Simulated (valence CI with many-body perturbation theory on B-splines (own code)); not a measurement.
E1 line list for Ts86+

Calculated by configuration interaction combined with many-body perturbation theory (CI+MBPT): three valence electrons over a frozen Dirac-Fock core [Ar] 3d10, a basis of 11 s, 11 p, 9 d, 7 f, 5 g, 2 h, 1 i functions for each j, with the one-electron correlation potential Σ1 (screened to all orders), the two-electron term Σ2, the three-electron term Σ3, Breit, model QED; selected single and double excitations, second order for the rest (own B-spline code, finite nucleus).

No measured spectrum was set against this ion. As an estimate, large intervals hold to a few tenths of a per cent, small ones and those within an open d or f shell to about a per cent. The list stops below the first excitations out of the core. The start configuration was taken from a lighter ion of the sequence.

Lines 101 to 150 of 275 in falling wavelength, among levels below 27899 × 10³ cm⁻¹, chosen from the strongest by gf and those to the six lowest levels. Wavelengths and rates use the calculated energies. Electric multipoles are in the length gauge, E1 and E2 with the static RPA response of the core. Weak lines are less certain than strong ones. Lines between different terms over intervals too small for the method are left out, as are lines whose strength nearly cancels. The highest levels of a list are the least certain.

Levels are named by their leading jj configuration (3d3/2^4 stands for four electrons in 3d with j = 3/2), which in mixed levels can hold well under half, so a name can repeat and another be missing. Letters in brackets count levels of one name in rising energy.

| λ vac (Å) | Upper | Lower | A (s⁻¹) | S (a.u.) |
| --- | --- | --- | --- | --- |
| 24.02 | (4s 4p3/2 4d5/2) J=3/2 [a] | (4s 4p3/2^2) J=1/2 | 3.49e+11 | 9.54e-03 |
| 23.63 | (4s 4p1/2 4d5/2) J=5/2 [a] | (4s 4p1/2 4p3/2) J=5/2 | 7.93e+10 | 3.10e-03 |
| 23.47 | (4s 4p1/2 4f5/2) J=5/2 [b] | (4s 4p1/2 4d3/2) J=3/2 [b] | 1.42e+12 | 5.44e-02 |
| 23.45 | (4s 4p1/2 4f5/2) J=3/2 | (4s 4p1/2 4d3/2) J=3/2 [b] | 3.91e+11 | 9.96e-03 |
| 23.45 | (4s 4p1/2 4d5/2) J=3/2 | (4s 4p1/2 4p3/2) J=1/2 | 2.21e+12 | 5.63e-02 |
| 23.42 | (4s 4p1/2 4d5/2) J=5/2 [b] | (4s 4p1/2 4p3/2) J=3/2 [b] | 2.25e+12 | 8.57e-02 |
| 23.32 | (4s 4p3/2 4d5/2) J=1/2 | (4s 4p3/2^2) J=3/2 | 2.60e+11 | 3.25e-03 |
| 23.31 | (4s 4p1/2 4d5/2) J=3/2 | (4s 4p1/2 4p3/2) J=3/2 [b] | 6.37e+11 | 1.59e-02 |
| 23.25 | (4s 4p1/2 4f5/2) J=5/2 [a] | (4s 4p1/2 4d3/2) J=5/2 | 5.97e+10 | 2.22e-03 |
| 23.22 | (4s 4p1/2 4f5/2) J=3/2 | (4s 4p1/2 4d3/2) J=1/2 | 1.49e+12 | 3.69e-02 |
| 23.20 | (4p1/2^2 4d5/2) J=5/2 | (4p1/2^2 4p3/2) J=3/2 | 2.52e+12 | 9.31e-02 |
| 23.16 | (4s 4p3/2 4d5/2) J=5/2 [a] | (4s 4p3/2^2) J=5/2 | 2.14e+12 | 7.87e-02 |
| 23.14 | (4s^2 4f5/2) J=5/2 | (4s^2 4d3/2) J=3/2 | 1.77e+12 | 6.51e-02 |
| 23.12 | (4s 4p3/2 4d5/2) J=1/2 | (4s 4p3/2^2) J=1/2 | 3.13e+12 | 3.81e-02 |
| 23.04 | (4s 4p3/2 4d5/2) J=3/2 [b] | (4s 4p3/2^2) J=3/2 | 4.27e+11 | 1.03e-02 |
| 23.00 | (4s 4p1/2 4d5/2) J=7/2 | (4s 4p1/2 4p3/2) J=5/2 | 2.59e+12 | 1.24e-01 |
| 22.95 | (4s^2 4d5/2) J=5/2 | (4s^2 4p3/2) J=3/2 | 3.04e+12 | 1.09e-01 |
| 22.88 | (4s 4p1/2 4d5/2) J=5/2 [a] | (4s 4p1/2 4p3/2) J=3/2 [a] | 2.82e+12 | 1.00e-01 |
| 22.84 | (4s 4p3/2 4d5/2) J=3/2 [b] | (4s 4p3/2^2) J=1/2 | 2.48e+12 | 5.84e-02 |
| 22.81 | (4s 4p3/2 4d5/2) J=5/2 [b] | (4s 4p3/2^2) J=3/2 | 4.92e+12 | 1.73e-01 |
| 22.79 | (4s 4p3/2 4d5/2) J=7/2 [a] | (4s 4p3/2^2) J=5/2 | 2.74e+12 | 1.28e-01 |
| 22.66 | (4s 4p3/2 4d5/2) J=3/2 [a] | (4s 4p3/2^2) J=5/2 | 4.47e+11 | 1.03e-02 |
| 22.63 | (4p1/2^2 4f5/2) J=5/2 | (4p1/2^2 4d3/2) J=3/2 | 2.02e+12 | 6.94e-02 |
| 22.60 | (4s 4p1/2 4f5/2) J=7/2 | (4s 4p1/2 4d3/2) J=5/2 | 1.87e+12 | 8.54e-02 |
| 22.56 | (4s 4p1/2 4d5/2) J=5/2 [b] | (4s 4p1/2 4p3/2) J=5/2 | 5.07e+11 | 1.72e-02 |
| 22.51 | (4s 4p1/2 4f5/2) J=5/2 [a] | (4s 4p1/2 4d3/2) J=3/2 [a] | 1.94e+12 | 6.57e-02 |
| 22.45 | (4s 4p1/2 4d5/2) J=3/2 | (4s 4p1/2 4p3/2) J=5/2 | 5.50e+10 | 1.23e-03 |
| 22.22 | (4s 4p3/2 4d5/2) J=7/2 [b] | (4s 4p3/2^2) J=5/2 | 2.28e+12 | 9.88e-02 |
| 22.22 | (4s 4p1/2 4f5/2) J=5/2 [b] | (4s 4p1/2 4d3/2) J=5/2 | 3.65e+11 | 1.19e-02 |
| 21.87 | (4s 4p1/2 4d5/2) J=5/2 [b] | (4s 4p1/2 4p3/2) J=3/2 [a] | 1.57e+10 | 4.87e-04 |
| 21.77 | (4s 4p1/2 4d5/2) J=3/2 | (4s 4p1/2 4p3/2) J=3/2 [a] | 2.10e+11 | 4.29e-03 |
| 21.60 | (4s 4p3/2 4d5/2) J=3/2 [b] | (4s 4p3/2^2) J=5/2 | 1.05e+11 | 2.10e-03 |
| 21.53 | (4s 4p1/2 4f5/2) J=3/2 | (4s 4p1/2 4d3/2) J=3/2 [a] | 2.04e+11 | 4.02e-03 |
| 21.40 | (4s 4p3/2 4d5/2) J=5/2 [b] | (4s 4p3/2^2) J=5/2 | 1.53e+11 | 4.45e-03 |
| 19.53 | (4s^2 4f5/2) J=5/2 | (4s 4p1/2 4p3/2) J=3/2 [b] | 7.60e+10 | 1.68e-03 |
| 18.93 | (4s^2 4f5/2) J=5/2 | (4s 4p1/2 4p3/2) J=5/2 | 3.36e+08 | 6.75e-06 |
| 18.44 | (4s^2 4f5/2) J=5/2 | (4s 4p1/2 4p3/2) J=3/2 [a] | 2.90e+09 | 5.38e-05 |
| 17.09 | (4s^2 4f7/2) J=7/2 | (4s 4p1/2 4p3/2) J=5/2 | 4.24e+09 | 8.35e-05 |
| 16.36 | (4p1/2^2 4d3/2) J=3/2 | (4s^2 4p3/2) J=3/2 | 9.30e+07 | 8.04e-07 |
| 12.58 | (4p1/2^2 4d5/2) J=5/2 | (4s^2 4p3/2) J=3/2 | 9.87e+06 | 5.82e-08 |
| 11.92 | (4s^2 4p3/2) J=3/2 | (4s 4p1/2^2) J=1/2 | 1.42e+10 | 4.75e-05 |
| 11.74 | (4s 4p1/2 4f5/2) J=5/2 [a] | (4s^2 4p3/2) J=3/2 | 1.43e+08 | 6.84e-07 |
| 11.53 | (4p1/2^2 4f5/2) J=5/2 | (4s 4p1/2 4p3/2) J=3/2 [b] | 2.52e+09 | 1.14e-05 |
| 11.47 | (4s 4p1/2 4f5/2) J=5/2 [b] | (4s^2 4p3/2) J=3/2 | 1.16e+09 | 5.19e-06 |
| 11.47 | (4s 4p1/2 4f5/2) J=3/2 | (4s^2 4p3/2) J=3/2 | 1.40e+10 | 4.15e-05 |
| 11.31 | (4p1/2^2 4f5/2) J=5/2 | (4s 4p1/2 4p3/2) J=5/2 | 6.70e+09 | 2.87e-05 |
| 11.14 | (4p1/2^2 4f5/2) J=5/2 | (4s 4p1/2 4p3/2) J=3/2 [a] | 7.72e+07 | 3.16e-07 |
| 10.75 | (4s 4p1/2 4f7/2) J=5/2 | (4s^2 4p3/2) J=3/2 | 2.28e+09 | 8.39e-06 |
| 10.59 | (4p1/2^2 4f7/2) J=7/2 | (4s 4p1/2 4p3/2) J=5/2 | 1.03e+09 | 4.81e-06 |
| 9.903 | (4s 4p3/2 4d3/2) J=7/2 | (4s^2 4d5/2) J=5/2 | 2.33e+11 | 8.92e-04 |

The calculation behind this took 78 s of wall time on one thread of Intel Xeon 6975P-C (Granite Rapids). The host was shared, so the time is rough.
